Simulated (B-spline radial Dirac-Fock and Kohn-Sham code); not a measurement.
# Elastic scattering of 2.19 keV electrons by neutral mendelevium

Level of theory: relativistic (Dirac) partial waves in the static field of the Dirac-Fock atom with Furness-McCarthy exchange, without polarisation or absorption potentials; a B-spline atomic structure program.

| θ (°) | dσ/dΩ (a₀²/sr) | Sherman function |
| --- | --- | --- |
| 0 | 319 | 0.000 |
| 0.5 | 310 | 0.000 |
| 1 | 286 | 0.000 |
| 2 | 214 | 0.000 |
| 4 | 94.1 | 0.000 |
| 8 | 22.2 | -0.002 |
| 12 | 6.93 | -0.003 |
| 16 | 2.98 | 0.000 |
| 24 | 1.08 | 0.025 |
| 32 | 0.529 | 0.028 |
| 45 | 0.203 | -0.099 |
| 60 | 0.122 | -0.004 |
| 75 | 0.0851 | 0.259 |
| 90 | 0.0218 | -0.012 |
| 105 | 0.0601 | -0.282 |
| 120 | 0.121 | -0.006 |
| 135 | 0.0301 | 0.237 |
| 150 | 0.0640 | -0.237 |
| 165 | 0.467 | -0.057 |
| 180 | 0.750 | 0.000 |

The total elastic cross section is 8.21 a₀², the first transport cross section 1.41 a₀² and the second, weighted with (3/2) sin²θ, 1.39 a₀². The mean deflection is ⟨1 − cos θ⟩ = 0.172, and 7.3 % of the collisions scatter beyond 90°.

On this grid of angles the cross section has minima near 90°, 135°.

Phase shifts modulo π (rad) for κ = −1 to −5: -1.502, -0.641, 0.554, -1.270, 0.350.

Values without a named source are computed, but for edge energies of neutral atoms, which are taken from tables.
